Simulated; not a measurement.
`C[B](C)[ZnH]` → `[CH2]` (triplet) + `C[BH][ZnH]` at 700 K and 1 bar (formal loss of a carbene).

Gas-phase electronic energies from the program, PBE0-D4/def2-TZVP geometries. CBS: MP2 limit from def2 TZ/QZ plus the TZ coupled-cluster correction, frozen cores. This one scheme is used for every species. Triplets are unrestricted, without spin–orbit coupling. Scalar relativity is left out up to krypton.

```tsv
species	CCSD(T)/CBS energy (Eh)	H − E (kJ/mol)	S (J/(mol·K))
`C[B](C)[ZnH]`	-1883.46486	293.3	477.6
`[CH2]` (triplet)	-39.09499	70.4	226.8
`C[BH][ZnH]`	-1844.18606	200.1	391.6
```

H − E and S are ideal-gas, rigid-rotor, harmonic terms from PBE0-D4/def2-TZVP, for one conformer and one mirror image of each species, with the whole ground term of open shells counted as degenerate. 1 Eh = 2625.50 kJ/mol, R = 8.31446 J/(mol·K).

By hand: ΔE, ΔH, ΔS and ΔG.

ΔE = (-39.09499) + (-1844.18606) − (-1883.46486) = 0.18381 Eh = 482.6 kJ/mol. Δ(H − E) = 70.4 + 200.1 − 293.3 = -22.8, so ΔH = 459.8 kJ/mol. ΔS = 226.8 + 391.6 − 477.6 = 140.8 J/(mol·K). ΔG = 459.8 − 700 × (140.8)/1000 = 361.2 kJ/mol.

By hand: the equilibrium constant, and the temperature at which ΔG would vanish if ΔH and ΔS stayed fixed.

log₁₀ K = −ΔG/(RT ln 10) = -27.0. ΔG = 0 at ΔH/ΔS = 3266 K, far beyond where these terms or the molecules hold.

The number of gas molecules changes by +1, which sets the sign of ΔS. A doubt of 5 kJ/mol in ΔE shifts log₁₀ K by 0.4 here. Other conformers and mirror images would add mixing entropy, several J/(mol·K) or more a flexible species. Modes under 60 cm⁻¹, often nearly free rotors, make the harmonic entropy too high. A triplet takes part, so the spin changes. These are equilibria of isolated gas molecules and say nothing of rates. Largest T1 diagnostic: 0.014 (customary marks: 0.02 for closed shells, 0.045 for open ones).

Wall times of runs on species here (3 to 11 atoms): PBE0-D4/def2-TZVP relaxation (3 runs), 2.4 to 32 s each; PBE0-D4/def2-TZVP vibrational analysis (3 runs), 1.9 s to 2.2 min each. They ran on 2 to 4 threads of various AMD EPYC and Arm Neoverse processors (where recorded). Some hosts were shared, so the times are rough. The program was a development build.
